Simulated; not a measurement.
Reaction (formal exchange of groups at a Ge–O bond): `C[O][GeH]([F])[AlH2]` + `C=CCl` → `[F][GeH2][AlH2]` + `C=C(Cl)OC`

Computed with an electronic-structure code on PBE0-D4/def2-TZVP structures; ΔE is electronic, products minus reactants. CBS: MP2 limit from def2 TZ/QZ plus the TZ coupled-cluster correction, frozen cores. This one scheme is used for every species. For Ge outer-core shells are correlated without core-valence functions, which leaves a few kJ/mol of doubt a bond. Scalar relativity is left out up to krypton. One conformer a species, not always the lowest.

`C[O][GeH]([F])[AlH2]`:

```xyz
11

C    -0.001    1.117   -1.784
O     0.347    0.109   -0.859
Ge   -0.475    0.022    0.713
F    -0.048    1.493    1.574
Al    0.590   -1.961    1.797
H    -1.086    1.167   -1.946
H     0.477    0.883   -2.738
H     0.345    2.101   -1.452
H    -1.993    0.213    0.462
H    -0.142   -3.364    1.718
H     1.985   -1.780    2.517
```

`C=CCl`:

Z-matrix (Å, degrees):
```
C
C 1 1.320
H 1 1.083 2 119.4
H 1 1.083 2 122.2 3 180.0
Cl 2 1.721 1 123.5 3 -180.0
H 2 1.083 1 123.6 3 -0.0
```

`[F][GeH2][AlH2]`:

```xyz
7

F     0.934   -0.679    1.933
Ge   -0.419   -0.239    0.901
Al    0.480    0.370   -1.343
H    -1.349   -1.472    0.937
H    -1.134    0.898    1.667
H    -0.548    0.810   -2.468
H     2.036    0.312   -1.627
```

`C=C(Cl)OC`:

Z-matrix (Å, degrees):
```
C
O 1 1.420
H 1 1.088 2 105.9
H 1 1.092 2 111.1 3 -119.1
H 1 1.094 2 110.6 3 118.9
C 2 1.336 1 117.3 3 -176.7
Cl 6 1.746 2 115.6 1 -52.9
C 6 1.324 2 123.4 1 131.0
H 8 1.082 6 119.0 2 -4.9
H 8 1.079 6 121.1 2 173.6
```

```csv
level,ΔE (kcal/mol)
SCS-MP2/def2-TZVPP,24.7
CCSD/CBS(def2),24.2
```

Question: What does CCSD(T)/CBS give? (Best estimate.)

Answer: The calculation gave: +23.7 kcal/mol. The listed levels differ from it by 1.0, 0.5 kcal/mol.

Largest T1 diagnostic among the species: 0.012.

CCSD(T)/CBS has its own doubt, a few kJ/mol and more with outer-core shells, so smaller differences from it don't rank the levels.

Wall times of runs on species here (6 to 11 atoms): PBE0-D4/def2-TZVPP single point (4 runs), 0.6 to 2.4 s each; PBE0-D4/def2-TZVP relaxation (4 runs), 4.2 to 55 s each; CCSD(T)/def2-TZVPP single point (4 runs), 4.2 s to 1.7 min each; PBE0-D4/def2-TZVP vibrational analysis (3 runs), 15 s to 2.1 min each. They ran on 2 to 4 threads of various Arm Neoverse and Intel Xeon processors. The hosts were shared, and the program was a development build.
